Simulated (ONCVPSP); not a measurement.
**Which change was made? (U, ONCV)**

ONCVPSP 4.0.1 input, shortened (lines: element, Z, core and valence counts, functional; n l f; lmax; l rc ep ncon nbas qcut; lloc lpopt rc5 dvloc0; l nproj debl; icmod fcfact rcfact), PBE, fully relativistic:

```
  U 92.00   12    6        4      upf
    1    0    2.00
    2    0    2.00
    2    1    6.00
    3    0    2.00
    3    1    6.00
    3    2   10.00
    4    0    2.00
    4    1    6.00
    4    2   10.00
    4    3   14.00
    5    0    2.00
    5    1    6.00
    5    2   10.00
    5    3    3.00
    6    0    2.00
    6    1    6.00
    6    2    1.00
    7    0    2.00
    3
    0    2.85    0.00    4    7    5.10
    1    2.55    0.00    3    7    4.60
    2    1.20    0.00    4    9   10.90
    3    1.65    0.00    5   10    8.40
    4    5    1.00    4.00
    0    2    3.40
    1    2    3.10
    2    2    1.70
    3    1    1.50
    0    0.00    0.00
```

Open shells are filled in proportion to 2j + 1.

Cutoffs, loose and tight: the cutoffs (Ha) at which the residual kinetic energy of the hardest occupied pseudo-wave falls to 1 and 0.1 mHa per electron. They do not see the model core or the augmentation charge, which bear on the density cutoff. Test errors are all-electron minus pseudo excitation energies from the reference, over the configurations 5d10 5f3 6s2 6p6 6d1 7s1; 5d10 5f3 6s2 6p6 6d1 7s0; 5d10 5f3 6s2 6p6 6d0 7s0; 5d10 5f3 6s2 6p6 6d1 7s1 7p1; variants that change the core or the reference have their own tests. The largest error is taken over the tests solved by every variant that gives reliable tests at all, those not shown here included: 5d10 5f3 6s2 6p6 6d1 7s0; 5d10 5f3 6s2 6p6 6d1 7s1; 5d10 5f3 6s2 6p6 6d1 7s1 7p1.

The base gives: outcome: generated; cutoff, loose: 45 Ha; cutoff, tight: 137 Ha; bound ghosts: s, p3/2, p1/2; GHOST(+) flags above zero: f7/2; largest test error (meV): +1.9.

Task: After one change the result is: outcome: generated, projector energies reset by the program; bound ghosts: s; GHOST(+) flags above zero: p3/2, d5/2, p1/2, d3/2; largest test error (meV): +34. Which change was it?
A. scalar-relativistic
B. core [Xe] 4f14 5d10, valence charge 14; reference 5f3 6s2 6p6 6d1; waves now 6s: rc 2.35 bohr, ncon 3, nbas 7, qcut 5.3 1/bohr, 2 projectors, debl 1.3 Ha; 6p: rc 1.95 bohr, ncon 3, nbas 8, qcut 3.9 1/bohr, 2 projectors, debl 3.9 Ha; 6d: rc 3.95 bohr, ncon 4, nbas 9, qcut 4.2 1/bohr, 2 projectors, debl 0.5 Ha; 5f: rc 1.35 bohr, ncon 3, nbas 6, qcut 7.3 1/bohr, 2 projectors, debl 1.1 Ha; local potential polynomial inside 1.20 bohr (lpopt 3, dvloc0 0 Ha)
C. f: qcut 7.4
D. all radii scaled by about 0.90 (s 2.56, p 2.28, d 1.08, f 1.48 bohr); local potential polynomial inside 0.90 bohr (lpopt 5, dvloc0 4 Ha)

Result: B. The others give: all radii scaled by about 0.90 (s 2.56, p 2.28, d 1.08, f 1.48 bohr); local potential polynomial inside 0.90 bohr (lpopt 5, dvloc0 4 Ha) → outcome: generated; cutoff, loose: 100 Ha; cutoff, tight: 183 Ha; bound ghosts: s, p3/2, p1/2; GHOST(+) flags above zero: f5/2; largest test error (meV): +1.9 | f: qcut 7.4 → outcome: generated; cutoff, loose: 130 Ha; cutoff, tight: 154 Ha; bound ghosts: s, p3/2, p1/2; GHOST(+) flags above zero: f7/2, f5/2; largest test error (meV): +1.9 | scalar-relativistic → outcome: generated; cutoff, loose: 44 Ha; cutoff, tight: 137 Ha; bound ghosts: s, p; GHOST(+) flags above zero: f; largest test error (meV): -12.

Timing: 5 timed runs behind this took 9.1 to 15 s of wall time each (median 13 s), on one thread (processor not recorded).
